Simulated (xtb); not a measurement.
H₁₂O₆Zn (SMILES [OH2]->[Zn+2](<-[OH2])(<-[OH2])(<-[OH2])(<-[OH2])<-[OH2]), charge +2, singlet, at a GFN2-xTB geometry (such geometries of metal compounds can be far from the true shape).

Here is a job for xtb.
```
$ xtb mol.xyz --gfn 1 --chrg 2 --etemp 10000 --json

# file mol.xyz
19

Zn    -0.00000000    -0.00000000     0.00000000
O     -0.68794774     1.64064429    -0.92214038
H     -1.49271480     1.70775651    -1.44990447
H     -0.27738361     2.51364239    -0.92277461
O      1.57056726     1.04144287     0.68120766
H      1.61931982     1.52897791     1.51224423
H      2.42176999     1.15066801     0.24051186
O      1.03700290    -0.48888826    -1.64345426
H      1.60028365    -1.26373687    -1.75753068
H      1.06793819     0.00582109    -2.47109831
O     -1.03700290     0.48888826     1.64345426
H     -1.60028365     1.26373687     1.75753068
H     -1.06793819    -0.00582109     2.47109831
O     -1.57056726    -1.04144287    -0.68120766
H     -1.61931982    -1.52897791    -1.51224423
H     -2.42176999    -1.15066801    -0.24051186
O      0.68794774    -1.64064429     0.92214038
H      0.27738361    -2.51364239     0.92277461
H      1.49271480    -1.70775651     1.44990447
```

**Question.** Estimate the HOMO-LUMO gap that GFN1-xTB (xtb 6.7.1) returns for this input.

**Answer.** 8.61 eV

**Question.** Give the partial charges in atom order at the level GFN1-xTB.

**Answer.** Zn1 0.92, O2 -0.62, H3 0.40, H4 0.40, O5 -0.62, H6 0.40, H7 0.40, O8 -0.62, H9 0.40, H10 0.40, O11 -0.62, H12 0.40, H13 0.40, O14 -0.62, H15 0.40, H16 0.40, O17 -0.62, H18 0.40, H19 0.40
